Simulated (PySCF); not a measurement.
Spinor energies of Th⁵⁰⁺ (thorium, charge +50)

Start: [Kr] 4d4; 4d3/2 filled at m_j = -3/2, -1/2, +1/2, +3/2. Calculated with PySCF 2.14 in an uncontracted even-tempered set (16 s from 7.4 bohr⁻², ratio 2.8; 14 p from 9.6 bohr⁻², ratio 2.8; 9 d from 9.6 bohr⁻², ratio 2.8; 3 f from 37 bohr⁻², ratio 3): generalised Hartree-Fock with the X2C-1e Hamiltonian and a Gaussian nucleus; one run each with spin-orbit coupling (SO) switched off, then screened by Boettger's factors.

```json
{"spinor shell": "1s1/2", "electrons": "2", "ε, spin-free (eV)": "-112885.5", "ε, screened SO (eV)": "-112811.2", "weight of nominal j (screened SO)": "1.000", "rms radius, screened SO (bohr)": "0.0158"}
{"spinor shell": "2s1/2", "electrons": "2", "ε, spin-free (eV)": "-23184.3", "ε, screened SO (eV)": "-23157.6", "weight of nominal j (screened SO)": "1.000", "rms radius, screened SO (bohr)": "0.0639"}
{"spinor shell": "2p1/2", "electrons": "2", "ε, spin-free (eV)": "-19867.9", "ε, screened SO (eV)": "-22391.5", "weight of nominal j (screened SO)": "1.000", "rms radius, screened SO (bohr)": "0.0537"}
{"spinor shell": "2p3/2", "electrons": "4", "ε, spin-free (eV)": "-19867.9", "ε, screened SO (eV)": "-18946.2", "weight of nominal j (screened SO)": "1.000", "rms radius, screened SO (bohr)": "0.0629"}
{"spinor shell": "3s1/2", "electrons": "2", "ε, spin-free (eV)": "-7724.7", "ε, screened SO (eV)": "-7713.8", "weight of nominal j (screened SO)": "1.000", "rms radius, screened SO (bohr)": "0.161"}
{"spinor shell": "3p1/2", "electrons": "2", "ε, spin-free (eV)": "-6776.6", "ε, screened SO (eV)": "-7371.9", "weight of nominal j (screened SO)": "1.000", "rms radius, screened SO (bohr)": "0.153"}
{"spinor shell": "3p3/2", "electrons": "4", "ε, spin-free (eV)": "-6776.6", "ε, screened SO (eV)": "-6548.9", "weight of nominal j (screened SO)": "1.000", "rms radius, screened SO (bohr)": "0.171"}
{"spinor shell": "3d3/2", "electrons": "4", "ε, spin-free (eV)": "-5924.2", "ε, screened SO (eV)": "-6024.8", "weight of nominal j (screened SO)": "1.000", "rms radius, screened SO (bohr)": "0.148"}
{"spinor shell": "3d5/2", "electrons": "6", "ε, spin-free (eV)": "-5924.2", "ε, screened SO (eV)": "-5846.4", "weight of nominal j (screened SO)": "1.000", "rms radius, screened SO (bohr)": "0.153"}
{"spinor shell": "4s1/2", "electrons": "2", "ε, spin-free (eV)": "-3505.7", "ε, screened SO (eV)": "-3501.2", "weight of nominal j (screened SO)": "1.000", "rms radius, screened SO (bohr)": "0.337"}
{"spinor shell": "4p1/2", "electrons": "2", "ε, spin-free (eV)": "-3157.6", "ε, screened SO (eV)": "-3363.4", "weight of nominal j (screened SO)": "1.000", "rms radius, screened SO (bohr)": "0.332"}
{"spinor shell": "4p3/2", "electrons": "4", "ε, spin-free (eV)": "-3157.6", "ε, screened SO (eV)": "-3076.4", "weight of nominal j (screened SO)": "1.000", "rms radius, screened SO (bohr)": "0.363"}
{"spinor shell": "4d3/2", "electrons": "4", "ε, spin-free (eV)": "-2843.2", "ε, screened SO (eV)": "-2867.3", "weight of nominal j (screened SO)": "1.000", "rms radius, screened SO (bohr)": "0.344"}
```

```
   quantity     spin-free   screened SO
E (hartree)  -24622.59750  -24699.50482
        M_J             0             0
       ⟨J²⟩         4.001         0.000
       ⟨L²⟩         6.001         2.600
       ⟨S²⟩         6.000         2.600
```

Breit and QED terms are absent; they matter most for the inner s and p1/2 levels.

Densities and radii are taken from the X2C orbitals without a picture-change correction, which distorts them close to the nucleus.

Without spin-orbit coupling the j labels of p, d and f shells carry no meaning; the spin-free column gives the mean over the occupied spinors of each nl shell, and its ⟨J²⟩ belongs to a mixture of degenerate components.

Of two timed runs behind this, the shorter took 8.7 s of wall time and the longer 21 s, on one thread of Arm Neoverse N1. The hosts were shared with other jobs. Work shared with other runs, such as the integrals, isn't counted.
